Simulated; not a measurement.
Es62+, configuration [Kr] 4d1 (the NIST ground configuration). Method: Dirac Kohn-Sham, relativistic LDA (MacDonald-Vosko exchange, VWN5 correlation), spin-unpolarised, spherical densities, finite nucleus; open shells fill j = l - 1/2 first; Fermi nuclear charge, rms radius 5.85 fm (estimated from 0.836 A^(1/3) + 0.57 fm); computed with a radial shooting solver on a logarithmic mesh with Libxc functionals. Some entries of the table are withheld. Estimate them.

orbital,occ.,eigenvalue (hartree),r(max) (bohr),<r> (bohr)
1s1/2,2,-5187.763,0.007116,(1)
2s1/2,2,-1107.688,0.04348,0.05054
2p1/2,2,-1077.177,0.03032,0.04045
2p3/2,4,-876.4322,0.04014,0.05157
3s1/2,2,-381.9185,0.1224,0.1304
3p1/2,2,-368.2144,0.1126,0.1217
3p3/2,4,-319.4239,0.1314,0.1405
3d3/2,4,-298.6143,0.1000,0.1203
3d5/2,6,-288.9693,0.1049,0.1257
4s1/2,2,-182.0016,(2),0.2612
4p1/2,2,-175.8288,0.2528,0.2556
4p3/2,4,-159.1749,0.2822,0.2829
4d3/2,1,-149.9930,0.2642,0.2688
4d5/2,0,-146.6580,0.2718,0.2760

Answer. 
(1) 1s1/2 <r> (bohr): 0.01227
(2) 4s1/2 r(max) (bohr): 0.2590

Time and hardware: the calculation behind this took 0.1 s (wall time) on one thread (processor not recorded).
